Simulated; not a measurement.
Reactions of `C[Se][GaH][Cl]`.

Calculated with an electronic-structure code (gas phase, PBE0-D4/def2-TZVP geometries, no zero-point term in ΔE). CCSD(T)/CBS is the MP2 limit (def2-TZVPP, def2-QZVPP) plus CCSD(T) − MP2 in def2-TZVPP, frozen cores. This one scheme is used for every species. Functionals use def2-TZVPP. B3LYP here is the variant with VWN-RPA as its local correlation; programs differ in this. For As, Ga, Ge, Se outer-core shells are correlated without core-valence functions, which leaves a few kJ/mol of doubt a bond. Scalar relativity is left out up to krypton. Each species was taken in one conformer, which may not be the lowest.

```csv
reaction,ωB97X-V (kJ/mol),B3LYP-D4 (kJ/mol),MP2/CBS(def2) (kJ/mol),CCSD(T)/CBS(def2) (kJ/mol)
`C[Se][GaH][Cl]` + arsine → `C[Se][AsH2]` + `[Cl][GaH2]`,75,75,81,81
`C[Se][GaH][Cl]` + `[SiH3][SeH]` → `C[Se][Se][SiH3]` + `[Cl][GaH2]`,91,87,95,95
`C[Se][GaH][Cl]` + SiH₄ → `[SiH3][Se][GaH][Cl]` + CH₄,-112,-112,-122,-117
`C[Se][GaH][Cl]` + `CC=S` → `C[Se]CC=S` + `[Cl][GaH2]`,139,138,139,141
`C[Se][GaH][Cl]` + HCl → `[Cl][GaH][Cl]` + `C[SeH]`,-15,-8,-2,-5
`C[Se][GaH][Cl]` + `[OH][GeH3]` → `C[Se][GeH2][OH]` + `[Cl][GaH2]`,38,41,44,43
`C[Se][GaH][Cl]` + H–F → `C[Se][GaH][F]` + HCl,28,30,43,38
```

Largest T1 diagnostic: 0.016, for `CC=S`.

Wall times of runs on species here: PBE0-D4/def2-TZVP vibrational analysis (16 runs), 1.2 s to 3.1 min each. They ran on 2 to 4 threads of various AMD EPYC, Arm Neoverse and Intel Xeon processors (where recorded), plus one NVIDIA H100 GPU for 2 of the runs. Some shared hosts and GPUs; development build.
